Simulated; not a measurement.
Relaxations of different proposals for one formula. S4Si. Multiplicity 1 throughout.

A. trapezoid, atoms in the order S-Si-S-S-S
B. planar ring, atoms in the order S-S-Si-S-S
C. trapezoid, atoms in the order S-Si-S-S-S
D. zigzag chain, atoms in the order S-S-S-Si-S
E. square pyramid, atoms in the order S-S-S-Si-S

Which start leads to the lowest structure found with PBE0-D3(BJ)/def2-TZVP, restricted?

D and E (final structure: planar, 5 bonds (1 S with 1 neighbour, 3 S with 2 neighbours, 1 Si with 3 neighbours); C2v).

```tsv
	first stationary point	final structure	point group	ΔE (kcal/mol)
A	not proven a minimum	complex of S3 + SSi (closest contact Si···S 3.0 Å)	Cs	64.6
B	first-order saddle (C2v; mode on S; against the end: S–S 2.08/2.11 against 2.00/2.10 Å; sorted bond angles differing by up to 9°; S–S–S–S torsions 0° against 55°)	network as at the start; three-dimensional, 5 bonds (4 S with 2 neighbours, 1 Si with 2 neighbours)	C2	20.3
C	not proven a minimum	complex of S3 + SSi (closest contact Si···S 3.0 Å)	Cs	64.6
D	minimum	planar, 5 bonds (1 S with 1 neighbour, 3 S with 2 neighbours, 1 Si with 3 neighbours)	C2v	0.0
E	minimum	planar, 5 bonds (1 S with 1 neighbour, 3 S with 2 neighbours, 1 Si with 3 neighbours)	C2v	0.0
```

A symmetric start tends to keep its symmetry and may stop on a saddle point; such points were followed down their imaginary modes. ΔE is the electronic energy of the final structure above the lowest one found. Bonds are judged by distance (1.2 times the sum of covalent radii, 1.32 for bridging hydrogen, 1.5 where pieces are held stiffly; atoms across a flat four-ring of two O, N, S or halogen bridges, and doubly bridged s-block atoms, are not joined). An optimiser finds the nearest stationary point, so a lower structure may exist.
The multiplicity was held at 1; other spin states were not compared, and one may lie lower.
